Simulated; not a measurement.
Reactions of `C=N[SiH2]N1BC1`.

Computed with an electronic-structure code on PBE0-D4/def2-TZVP structures; ΔE is electronic, products minus reactants. CCSD(T)/CBS adds triple-zeta CCSD(T) − MP2 to the extrapolated MP2 energy (def2 sets, frozen cores). This one scheme is used for every species. DFT in def2-TZVPP. Elements past krypton have def2 core potentials. For Br, Ga, Te outer-core shells are correlated without core-valence functions, which leaves a few kJ/mol of doubt a bond. Scalar relativity is left out up to krypton. One conformer a species, not always the lowest.

```
                                                         reaction  CCSD(T)/CBS(def2) (eV)
      `C=N[SiH2]N1BC1` + `N[SiH3]` → `C=N[SiH2]N[SiH3]` + `B1CN1`                       ?
      `C=N[SiH2]N1BC1` + `F[SiH3]` → `[SiH3]N1BC1` + `C=N[SiH2]F`                   -0.07
      `C=N[SiH2]N1BC1` + `[SiH3]S` → `C=N[SiH2]S` + `[SiH3]N1BC1`                    0.04
                 `C=N[SiH2]N1BC1` + HCl → `C=N[SiH2]Cl` + `B1CN1`                   -0.28
                `C=N[SiH2]N1BC1` + `CC` → `C=N[SiH2]C` + `CN1BC1`                    0.93
`C=N[SiH2]N1BC1` + `[GaH2][Br]` → `C=N[SiH2]Br` + `[GaH2][N]1BC1`                    0.56
      `C=N[SiH2]N1BC1` + `N[SiH3]` → `C=N[SiH2]N` + `[SiH3]N1BC1`                       ?
             `C=N[SiH2]N1BC1` + H₂Te → `C=N[SiH2][TeH]` + `B1CN1`                    0.10
    `C=N[SiH2]N1BC1` + `C[SiH2]O` → `C=N[SiH2][SiH2]O` + `CN1BC1`                    1.57
      `C=N[SiH2]N1BC1` + `CC[TeH]` → `C=N[SiH2][TeH]` + `CCN1BC1`                       ?
```

Fill in the missing values. (An estimate is asked.)

Computed: `C=N[SiH2]N1BC1` + `N[SiH3]` → `C=N[SiH2]N[SiH3]` + `B1CN1`: +0.13 eV; `C=N[SiH2]N1BC1` + `N[SiH3]` → `C=N[SiH2]N` + `[SiH3]N1BC1`: -0.04 eV; `C=N[SiH2]N1BC1` + `CC[TeH]` → `C=N[SiH2][TeH]` + `CCN1BC1`: +0.22 eV.

Largest T1 diagnostic: 0.014, for `C=N[SiH2]N1BC1`.

Wall-clock times of runs on species here (2 to 13 atoms): PBE0-D4/def2-TZVPP single point (24 runs), 0.2 to 4.4 s each; PBE0-D4/def2-TZVP relaxation (24 runs), 0.65 to 84 s each; CCSD(T)/def2-TZVPP single point (24 runs), 0.25 s to 6.5 min each; PBE0-D4/def2-TZVP vibrational analysis (21 runs), 1.5 s to 3.5 min each. They ran on 2 to 4 threads of various Arm Neoverse and Intel Xeon processors (where recorded). Some hosts were shared, and the program was a development build.
